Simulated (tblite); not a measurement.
Record of a relaxation.

Compound: C₄H₁₃FGeSi₂.
SMILES with atom numbers: `[CH3:1][SiH2:2][GeH2:3][C@@H:4]1[CH2:5][CH2:6][Si@H:7]1[F:8]` (hydrogens: H9, H10, H11 on C1; H12, H13 on Si2; H14, H15 on Ge3; H16 on C4; H17, H18 on C5; H19, H20 on C6; H21 on Si7)

Computed with GFN2-xTB (tblite), gas phase: L-BFGS steps from a force-field or distance-geometry start until the largest atomic force falls under 0.01 eV/Å. 5 of its 119 geometries are shown.

Step 0: E = -688.8794 eV, largest atomic force 2.056 eV/Å
```
atom  x, y, z in Å  |  force x, y, z in eV/Å
C1      2.544    1.549    0.152   -0.344   0.955   0.145
Si2     2.652   -0.305    0.105    0.504  -0.899   0.425
Ge3     0.676   -1.209   -0.649    0.349  -0.206  -0.195
C4     -0.797   -0.654    0.510    0.725  -1.238   1.473
C5     -2.156   -1.219    0.082   -0.348  -0.070  -0.058
C6     -2.811    0.121   -0.281   -1.207   0.288  -0.210
Si7    -1.298    1.099    0.193    0.095   1.533   0.897
F8     -1.517    1.967    1.629    0.336  -0.545  -1.356
H9      2.265    1.922   -0.853    0.217   0.036   0.710
H10     3.510    1.978    0.457   -0.557   0.048  -0.190
H11     1.758    1.855    0.885    0.664  -0.019  -0.638
H12     3.744   -0.712   -0.785    0.135   0.007   0.061
H13     2.924   -0.809    1.480    0.045   0.108  -0.321
H14     0.395   -0.710   -2.098   -0.161  -0.436   0.426
H15     0.770   -2.742   -0.648   -0.233   0.250  -0.276
H16    -0.588   -0.854    1.604    0.037  -0.022  -1.096
H17    -2.088   -1.883   -0.809   -0.096   0.203   0.684
H18    -2.685   -1.721    0.917    0.277   0.072  -0.624
H19    -3.029    0.212   -1.357   -0.505  -0.139   0.605
H20    -3.670    0.357    0.378    0.132  -0.233  -0.851
H21    -0.611    1.772   -0.911   -0.062   0.308   0.390
```

Step 30: E = -689.4065 eV, largest atomic force 0.076 eV/Å
```
atom  x, y, z in Å  |  force x, y, z in eV/Å
C1      2.586    1.544    0.158   -0.002   0.036   0.007
Si2     2.780   -0.342    0.113    0.023   0.006   0.018
Ge3     0.741   -1.260   -0.606   -0.007   0.044   0.061
C4     -0.803   -0.667    0.488    0.031   0.047   0.024
C5     -2.192   -1.198    0.055    0.047  -0.015   0.019
C6     -2.908    0.129   -0.283    0.014  -0.009   0.003
Si7    -1.357    1.125    0.182    0.026   0.012   0.020
F8     -1.452    2.025    1.531   -0.008  -0.007  -0.042
H9      2.324    1.938   -0.821    0.006  -0.008  -0.006
H10     3.504    2.031    0.473    0.001   0.013   0.005
H11     1.801    1.838    0.850   -0.002   0.003   0.003
H12     3.918   -0.683   -0.750   -0.034  -0.029  -0.028
H13     3.108   -0.810    1.466   -0.006  -0.026   0.004
H14     0.367   -0.902   -2.029   -0.006  -0.008  -0.065
H15     0.687   -2.774   -0.664    0.007  -0.056  -0.001
H16    -0.586   -0.887    1.535   -0.028   0.015  -0.016
H17    -2.129   -1.863   -0.808   -0.017   0.013  -0.014
H18    -2.688   -1.736    0.861   -0.013  -0.034  -0.013
H19    -3.217    0.185   -1.324   -0.018   0.010   0.002
H20    -3.791    0.304    0.329    0.003  -0.006  -0.003
H21    -0.702    2.020   -0.757   -0.016   0.000   0.021
```

Step 59: E = -689.4173 eV, largest atomic force 0.035 eV/Å
```
atom  x, y, z in Å  |  force x, y, z in eV/Å
C1      2.632    1.538    0.174    0.000   0.013   0.001
Si2     2.817   -0.349    0.101    0.004   0.003   0.013
Ge3     0.754   -1.262   -0.547   -0.033  -0.001   0.013
C4     -0.815   -0.619    0.481   -0.010  -0.012   0.002
C5     -2.170   -1.187   -0.009    0.001   0.000  -0.001
C6     -2.950    0.124   -0.254   -0.003   0.000  -0.004
Si7    -1.412    1.158    0.166    0.011   0.000   0.015
F8     -1.531    2.067    1.505    0.013   0.004  -0.004
H9      2.398    1.943   -0.807   -0.006   0.009   0.004
H10     3.541    2.018    0.521    0.002   0.004  -0.001
H11     1.828    1.823    0.849    0.002   0.006  -0.004
H12     3.888   -0.700   -0.839    0.008  -0.004  -0.003
H13     3.204   -0.843    1.427    0.006  -0.013  -0.005
H14     0.379   -1.024   -2.000    0.017   0.006   0.006
H15     0.689   -2.779   -0.489    0.015  -0.008  -0.002
H16    -0.649   -0.821    1.541   -0.003  -0.003  -0.011
H17    -2.052   -1.755   -0.934   -0.018  -0.003  -0.001
H18    -2.648   -1.834    0.725    0.009  -0.004   0.000
H19    -3.344    0.203   -1.264   -0.015   0.007  -0.011
H20    -3.787    0.247    0.431    0.002   0.001   0.009
H21    -0.781    2.066   -0.776   -0.001  -0.005  -0.016
```

Step 88: E = -689.4218 eV, largest atomic force 0.023 eV/Å
```
atom  x, y, z in Å  |  force x, y, z in eV/Å
C1      2.651    1.554    0.201   -0.004  -0.004   0.001
Si2     2.824   -0.335    0.113   -0.012   0.006  -0.014
Ge3     0.761   -1.276   -0.502    0.003   0.002  -0.011
C4     -0.844   -0.635    0.467    0.005   0.017   0.007
C5     -2.193   -1.187   -0.055    0.001   0.007  -0.001
C6     -2.986    0.129   -0.215    0.011   0.019   0.005
Si7    -1.417    1.146    0.133    0.009   0.003  -0.018
F8     -1.451    2.113    1.436    0.003  -0.005  -0.004
H9      2.413    1.968   -0.775   -0.007  -0.001   0.003
H10     3.570    2.022    0.541   -0.006   0.002   0.000
H11     1.857    1.844    0.884   -0.003   0.001   0.003
H12     3.858   -0.675   -0.872    0.013  -0.003   0.007
H13     3.269   -0.843    1.417   -0.008  -0.007   0.000
H14     0.415   -1.065   -1.967    0.009  -0.005   0.005
H15     0.735   -2.795   -0.428   -0.003  -0.001   0.002
H16    -0.721   -0.832    1.533    0.013  -0.008   0.016
H17    -2.067   -1.685   -1.018   -0.006  -0.002  -0.021
H18    -2.659   -1.894    0.630   -0.015  -0.007   0.010
H19    -3.462    0.236   -1.187    0.002  -0.006  -0.001
H20    -3.763    0.238    0.539   -0.002  -0.016   0.013
H21    -0.802    1.989   -0.877   -0.002   0.007  -0.003
```

Step 118: E = -689.4256 eV, largest atomic force 0.009 eV/Å
```
atom  x, y, z in Å  |  force x, y, z in eV/Å
C1      2.594    1.547    0.233   -0.006   0.000  -0.001
Si2     2.812   -0.335    0.132    0.002  -0.008   0.003
Ge3     0.782   -1.310   -0.536   -0.002  -0.002   0.007
C4     -0.820   -0.633    0.412    0.000  -0.005   0.004
C5     -2.184   -1.171   -0.083    0.004  -0.001   0.004
C6     -2.983    0.148   -0.153    0.002  -0.001  -0.001
Si7    -1.384    1.151    0.077    0.003   0.001   0.002
F8     -1.313    2.147    1.356   -0.001   0.001  -0.002
H9      2.311    1.958   -0.733    0.005   0.003  -0.005
H10     3.510    2.039    0.545   -0.007   0.001   0.001
H11     1.815    1.816    0.942   -0.006  -0.006   0.003
H12     3.893   -0.647   -0.812   -0.001  -0.001  -0.002
H13     3.215   -0.850    1.447    0.004   0.003  -0.002
H14     0.454   -1.142   -2.009    0.006   0.004  -0.005
H15     0.755   -2.825   -0.412   -0.004   0.004  -0.003
H16    -0.693   -0.813    1.482   -0.003  -0.005   0.000
H17    -2.090   -1.617   -1.075    0.006   0.004   0.001
H18    -2.623   -1.915    0.581    0.001  -0.002   0.005
H19    -3.549    0.270   -1.073   -0.006   0.001  -0.005
H20    -3.684    0.242    0.674    0.002   0.004   0.002
H21    -0.828    1.959   -0.994    0.001   0.004  -0.005
```

Problem. Summarise the path.

Solution. The energy falls by 12.60 kcal/mol from step 0 to step 118; nine tenths of that is first reached at step 9. It falls at every step. The largest force goes from 2.056 to 0.009 eV/Å. Among the bonds Si7–F8 changes most, from 1.693 to 1.623 Å; the atoms move by 0.277 Å rms after alignment.

The cost below is that of the whole relaxation. Time: 2.1 s of wall time. Hardware: Arm Neoverse N1, one thread, shared host with 64 logical CPUs at a one-minute load of 60.
